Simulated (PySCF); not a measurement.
Theory: delta-SCF UKS SCAN, pcX-2 on the ionised atom, pcseg-1 elsewhere, spin-free X2C in PySCF 2.14.0. Geometries: PBE0-D3(BJ)/def2-SVP; isolated species, one conformer each. Values against the vacuum level. Spin–orbit coupling isn't in the SCF: each 2p doublet comes from a relaxed spin-free hole plus a matrix of the shell (mean-field spin–orbit coupling and the ground-state 2p splitting), with 2p3/2 averaged over its two sublevels.

Question: Rank by computed Si 1s binding energy, lowest first.
A. Silicon in `C=C[SiH](O)O`
B. Si2 in `[SiH3:1][SiH2:2][SH:3]`
C. Silicon in `C=CO[SiH2]O`

Answer: B (1846.83 eV), A (1847.66 eV), C (1848.19 eV).

From the lowest up, the atoms are bonded to: S, 2 H and Si (1846.83); 2 O, C and H (1847.66); 2 O and 2 H (1848.19).

Question: Order these sites by rising Si 2p3/2 binding energy.
A. Si1 in `[SiH3:1][SiH2:2][SH:3]`
B. Silicon in `C=CO[SiH2]O`
C. Silicon in `[SiH](O)(O)C=C`

Answer: A (106.73 eV), C (107.55 eV), B (108.11 eV).

The highest is bonded to 2 O and 2 H, the lowest to 3 H and Si; the range is 1.38 eV.

Time and hardware: 3 timed runs behind this (inputs of 9 to 11 atoms) took 21 to 46 s of wall time each, on one thread of Arm Neoverse V1 (where recorded). Some hosts were shared with other jobs, which can slow a run.
